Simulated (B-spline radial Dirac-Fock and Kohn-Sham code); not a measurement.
# What relativity does to the binding energies of Mt⁶⁷⁺

System: Mt⁶⁷⁺, configuration [Kr] 4d6 (predicted ground configuration).

Both columns are ΔSCF binding energies of the configuration average from an atomic code on a B-spline grid: non-relativistic Hartree-Fock with a point nucleus, and Dirac-Fock with a finite nucleus and the Coulomb interaction alone, averaged over the two j levels with weights 2j+1.

```tsv
shell	Hartree-Fock (eV)	Dirac-Fock (eV)	shift (eV)	shift (%)
1s	147640.7	182826.4	+35185.68	+23.83
2s	29984.4	40121.4	+10137.01	+33.81
2p	29258.7	32868.7	+3610.03	+12.34
3s	10844.3	13643.0	+2798.71	+25.81
3p	10492.3	11623.4	+1131.03	+10.78
3d	9851.9	9889.2	+37.29	+0.38
4s	5309.7	6304.2	+994.55	+18.73
4p	5134.7	5560.1	+425.34	+8.28
4d	4839.1	4893.0	+53.84	+1.11
```

Relativity binds 1s, 2s, 2p, 3s, 3p, 3d, 4s, 4p, 4d more strongly, among those listed most of all 2s in relative terms.

Values without a named source are computed, but for edge energies of neutral atoms, which are taken from tables.
